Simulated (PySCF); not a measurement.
# How exact exchange moves a shielding

Molecule: `[SiH3]n1cnnc1`, C2H5N3Si.

Geometry (Å), atoms numbered from 1 in this order:
```xyz
11

Si   -1.6122    0.2500    0.1675
N     0.1438   -0.0144    0.0081
C     1.0887    0.8107   -0.5530
N     2.2664    0.2562   -0.5414
N     2.1340   -0.9717    0.0329
C     0.8806   -1.1226    0.3510
H    -1.8102    1.7148    0.3274
H    -2.3163   -0.2448   -1.0468
H    -2.0507   -0.5041    1.3714
H     0.8614    1.8025   -0.9432
H     0.4520   -2.0002    0.8345
```

GIAO shieldings (ppm, equivalent atoms averaged) in PySCF 2.14.0 with density-fitted response routines on the PBE0-D3(BJ)/def2-SVP geometry, basis pcSseg-2, gas phase, non-relativistic:

```csv
functional,exact exchange (%),σ(Si1),σ(N2)
BLYP,0,371.8,75.3
BP86,0,379.2,81.0
PBE,0,380.6,81.2
B3LYP,20,382.6,79.1
PBE0,25,394.0,85.7
BHandHLYP,50,400.1,86.3
HF,100,434.2,103.5
```

**Question.** Fit each shielding as a line in the percentage of exact exchange.

**Answer.** σ(Si1) = 376.2 + 0.56 x (rms 3.9 ppm); σ(N2) = 78.1 + 0.23 x (rms 2.9 ppm). The functionals also differ in their semilocal parts, which the line can't hold; Hartree–Fock has no correlation at all.

**Question.** What does the line predict for mPW1PW91 (25 %), and what does the run give?

**Answer.** σ(Si1): 390.2 predicted, 392.7 computed; σ(N2): 83.8 predicted, 84.7 computed ppm.

Cost: 8 timed runs behind this (inputs of 11 atoms) took 26 to 61 s of wall time each (median 49 s), on one thread of Arm Neoverse V1. For example: HF/pcSseg-2 NMR shielding, 26 s; PBE0/pcSseg-2 NMR shielding, 45 s; BLYP/pcSseg-2 NMR shielding, 55 s; BHandHLYP/pcSseg-2 NMR shielding, 61 s. This isn't a like-for-like benchmark. The hosts were shared with other jobs, which can slow a run.
